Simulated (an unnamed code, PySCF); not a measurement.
Energy difference R1 → P1, each structure at its B3LYP-D3(BJ)/def2-TZVP stationary point, reached from a drawn start; harmonic modes at that level show minima.
R1, FH7OSiSn (SMILES F.[SiH3][O][SnH3]) (charge 0, multiplicity 1):
```xyz
11

Si    -1.70346    -0.35947     0.12780
O     -0.16962     0.09432    -0.26972
Sn     1.58614    -0.05141     0.70150
H     -2.14168     0.32506     1.36886
H     -2.59485     0.01146    -0.99144
H     -1.76789    -1.82341     0.35912
H      1.18233    -0.81971     2.17250
H      2.55716    -1.00138    -0.31922
H      2.10026     1.55696     0.89173
F      0.71203     1.24364    -2.37686
H      0.23958     0.82384    -1.66437
```
P1, FH7OSiSn (SMILES F[SiH3].[OH][SnH3]) (charge 0, multiplicity 1):
```
atom    x (Å)    y (Å)    z (Å)
----  -------  -------  -------
Si    -1.7343  -0.2720   1.0887
F     -0.2048  -0.0601   1.5722
H     -2.2470   0.9566   0.4624
H     -1.8303  -1.4536   0.2143
H     -2.4879  -0.5369   2.3376
O     -0.0798   0.2720  -1.1776
Sn     1.8544   0.2758  -0.6757
H     -0.2399  -0.0382  -2.0738
H      2.7067   0.4506  -2.1563
H      2.2179  -1.2179   0.0656
H      2.0449   1.6237   0.3425
```

P less R. No zero-point or thermal terms; no spin–orbit coupling. One arrangement of each flexible species, with no search for the lowest. No counterpoise correction.

Run with the unnamed code (Gaussian basis) for Hartree–Fock, density functionals and correlated methods; PySCF for M06-2X and the D3/D4 terms. All values are computed, each at the level named. Elements past Kr take the def2 small-core potentials, without spin–orbit coupling.

Task: What is the computed reaction energy (M06-2X/def2-TZVPPD)?

Result: -6 kJ/mol

Task: Estimate the reaction energy that BHLYP-D3(BJ)/def2-TZVPPD returns for this input.

Result: -2 kJ/mol

Task: Give the reaction energy at the level B3LYP/def2-TZVPPD.

Result: -3 kJ/mol

The unnamed code is an electronic-structure program.
